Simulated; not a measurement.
Neutral arsenic, configuration [Ar] 3d9 4s2 4p3 5s1 (not the ground configuration). All-electron calculation, scalar-relativistic Kohn-Sham, BLYP, spin-polarised, spherical densities, finite nucleus; open shells are filled with parallel spins first; Fermi nuclear charge, rms radius 4.0968 fm. Program: a radial shooting solver on a logarithmic mesh with Libxc functionals.

Unscreened Slater integrals over Kohn-Sham orbitals (hartree). They are taken over the spin-up orbitals. Empty in this configuration: 5p.

F0(5s,5s): 0.15528
F0(5s,4p): 0.19705
G1(5s,4p): 0.015446
F0(5s,4s): 0.20041
G0(5s,4s): 0.0080149
F0(5s,3d): 0.21056
G2(5s,3d): 0.0040895
F0(5s,5p): 0.12548
G1(5s,5p): 0.071047
F0(4p,4p): 0.41725
F2(4p,4p): 0.21721
F0(4p,4s): 0.45462
G1(4p,4s): 0.29861
F0(4p,3d): 0.54580
F2(4p,3d): 0.11024
G1(4p,3d): 0.037939
G3(4p,3d): 0.034275
F0(4p,5p): 0.14281
F2(4p,5p): 0.023907
G0(4p,5p): 0.0052987
G2(4p,5p): 0.0064709
F0(4s,4s): 0.50526
F0(4s,3d): 0.64447
G2(4s,3d): 0.057581
F0(4s,5p): 0.14449
G1(4s,5p): 0.0083094
F0(3d,3d): 1.4126
F2(3d,3d): 0.67091
F4(3d,3d): 0.42095
F0(3d,5p): 0.14929
F2(3d,5p): 0.0068812
G1(3d,5p): 0.0019802
G3(3d,5p): 0.0018479
F0(5p,5p): 0.10922
F2(5p,5p): 0.057507

Derived for the open shells (J is the average intra-shell exchange parameter used in DFT+U). 3d: Racah B = F2/49 - 5 F4/441 = 0.008919 hartree, C = 35 F4/441 = 0.03341 hartree, C/B = 3.75, F4/F2 = 0.627, J = (F2 + F4)/14 = 0.07799 hartree. 4p: J = F2/5 = 0.04344 hartree.

The calculation behind this took 0.32 s of wall time on one thread of Arm Neoverse N1. The host was shared with other jobs.
